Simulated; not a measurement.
All-electron atom: the nobelium ion No43+ in [Kr] 4d10 4f13. All-electron calculation, non-relativistic Kohn-Sham, PBE, spin-polarised, spherical densities, point nucleus; open shells are filled with parallel spins first (spin-orbit coupling, left out, can overturn this in heavy ions); relativity is left out, which matters for an element this heavy. Program: a radial shooting solver on a logarithmic mesh with Libxc functionals.

Radial electron density D(r) = 4 pi r^2 rho(r):

| r (bohr) | D(r) (e/bohr) | spin D(r) |
|---|---|---|
| 0.0004929 | 2.119 | -0.00000458 |
| 0.0006267 | 3.333 | -0.00000720 |
| 0.0007966 | 5.203 | -0.0000112 |
| 0.001013 | 8.045 | -0.0000174 |
| 0.001298 | 12.47 | -0.0000269 |
| 0.00165 | 18.75 | -0.0000405 |
| 0.002097 | 27.66 | -0.0000598 |
| 0.002666 | 39.82 | -0.0000862 |
| 0.003389 | 55.56 | -0.000121 |
| 0.004309 | 74.54 | -0.000163 |
| 0.005477 | 95.23 | -0.000212 |
| 0.006963 | 114.5 | -0.000266 |
| 0.008923 | 128.6 | -0.000330 |
| 0.01134 | 132.8 | -0.000421 |
| 0.01442 | 128.6 | -0.000588 |
| 0.01833 | 123.7 | -0.000893 |
| 0.0233 | 130.1 | -0.00130 |
| 0.02963 | 153.8 | -0.00127 |
| 0.03766 | 182.4 | 0.00140 |
| 0.04788 | 191.6 | 0.0143 |
| 0.06135 | 175.5 | 0.0650 |
| 0.07799 | 166.3 | 0.223 |
| 0.09915 | 182.4 | 0.642 |
| 0.126 | 184.3 | 1.51 |
| 0.1602 | 147.2 | 2.81 |
| 0.2037 | 125.7 | 3.96 |
| 0.259 | 135.4 | 4.03 |
| 0.3292 | 110.1 | 2.77 |
| 0.4218 | 47.91 | 1.15 |
| 0.5363 | 10.37 | 0.271 |
| 0.6817 | 0.9723 | 0.0305 |
| 0.8667 | 0.03327 | 0.00131 |

D(r) has 4 maxima, at r = 0.0112, 0.0456, 0.114, 0.263 bohr, and minima at 0.0188, 0.0749, 0.202 bohr, inside which lie 1.90, 11.44, 31.89 electrons.

Time and hardware: the calculation behind this needed 0.15 s on one thread (processor not recorded).
